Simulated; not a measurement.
Species: Md56+. Configuration: [Kr] 4d9 (the NIST ground configuration). All-electron calculation, Dirac Kohn-Sham, PBE, spin-unpolarised, spherical densities, finite nucleus; open shells fill j = l - 1/2 first; Fermi nuclear charge, rms radius 5.89 fm (estimated from 0.836 A^(1/3) + 0.57 fm). Program: a radial shooting solver on a logarithmic mesh with Libxc functionals.

Normalised radial functions P(r) = r R(r) (large component), r in bohr:

```
   r/bohr * 4p3/2, o 5s1/2 (the largest magnitude, 2.22, reaches the edge; | marks zero, & curves that meet)
0.0004969                             * o
0.0005648                             * o
0.0006368                             *  o
0.0007237                             *  o
0.0008225                             *  o
0.0009349                             *  o
 0.001054                             *  o
 0.001198                             *   o
 0.001362                             *   o
 0.001547                             *   o
 0.001745                             *   o
 0.001983                             *    o
 0.002254                             |*   o
 0.002562                             |*   o
 0.002888                             |*   o
 0.003283                             |*   o
 0.003731                             |*   o
  0.00424                             |*   o
 0.004781                             | *  o
 0.005434                             | *  o
 0.006176                             |  * o
 0.007019                             |  *o
 0.007914                             |   &
 0.008995                             |  o *
  0.01022                             | o   *
  0.01162                             |o    *
   0.0131                             o      *
  0.01489                           o |        *
  0.01692                          o  |         *
  0.01923                        o    |          *
  0.02169                       o     |          *
  0.02465                      o      |           *
  0.02801                     o       |           *
  0.03184                     o       |           *
   0.0359                      o      |          *
   0.0408                       o     |        *
  0.04637                         o   |     *
   0.0527                            o| *
  0.05942                           * |  o
  0.06753                      *      |     o
  0.07676                  *          |        o
  0.08724              *              |          o
  0.09836            *                |          o
   0.1118             *               |       o
   0.1271                *            |   o
   0.1444                      *    o |
   0.1628                     o       |*
   0.1851                o            |         *
   0.2103              o              |                 *
    0.239                o            |                       *
   0.2695                      o      |                          *
   0.3063                             | o                       *
   0.3482                             |           o          *
   0.3957                             |                * o
   0.4461                             |           *          o
   0.5071                             |      *              o
   0.5763                             |  *             o
    0.655                             |*          o
   0.7385                             |*     o
   0.8394                             *  o
    0.954                             *o
    1.084                             &
    1.222                             &
    1.389                             &
```

4p3/2: eigenvalue -3928.7 eV, 2 radial nodes at r = 0.0562, 0.162 bohr, <r> = 0.284 bohr, 90 % of the charge inside 0.406 bohr. 5s1/2 (empty): eigenvalue -2574.2 eV, 4 radial nodes at r = 0.0129, 0.0541, 0.138, 0.297 bohr, <r> = 0.451 bohr, 90 % of the charge inside 0.626 bohr.

Run time: the run behind this took 0.1 s (wall time) on one thread (processor not recorded).
